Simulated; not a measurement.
The radon ion Rn48+, configuration [Kr] 4d2 (the NIST ground configuration).

Method: non-relativistic Kohn-Sham, PBE, spin-polarised, spherical densities, point nucleus; open shells are filled with parallel spins first (spin-orbit coupling, left out, can overturn this in heavy ions); relativity is left out, which matters for an element this heavy; computed with a radial shooting solver on a logarithmic mesh with Libxc functionals.

Energy parts (hartree):
| part | energy |
|---|---|
| total | -20249.6428 |
| kinetic | 20247.4770 |
| electron-nucleus | -44360.1539 |
| Hartree | 4155.9772 |
| exchange-correlation | -292.9431 |

Orbitals (lengths in bohr, moments of r in powers of bohr; r(max) is where P^2 peaks):
orbital,occ.,eigenvalue (hartree),<r>,r(max),<1/r>
1s up,1,-3295.566,0.01759,0.01168,85.44
1s down,1,-3295.563,0.01759,0.01168,85.44
2s up,1,-635.4719,0.07376,0.06329,20.21
2s down,1,-635.3538,0.07376,0.06329,20.21
2p up,3,-616.4211,0.06226,0.04903,20.25
2p down,3,-616.3303,0.06226,0.04903,20.25
3s up,1,-218.3540,0.1820,0.1706,8.037
3s down,1,-218.2856,0.1819,0.1706,8.041
3p up,3,-209.4882,0.1727,0.1600,7.993
3p down,3,-209.4224,0.1726,0.1600,7.995
3d up,5,-193.2443,0.1499,0.1249,7.915
3d down,5,-193.1534,0.1498,0.1250,7.915
4s up,1,-104.5443,0.3567,0.3534,4.042
4s down,1,-104.2804,0.3570,0.3534,4.037
4p up,3,-100.5396,0.3521,0.3479,3.993
4p down,3,-100.2730,0.3524,0.3480,3.988
4d up,2,-93.44879,0.3386,0.3301,3.895
4d down,0,-93.17592,0.3388,0.3301,3.893

The highest occupied level is 4d up at -2542.9 eV. Spin moment in Bohr magnetons: 2. The electron density at the nucleus is 4.586e+05 e/bohr^3.

Run time: the calculation behind this took 0.15 s of wall time on one thread (processor not recorded).
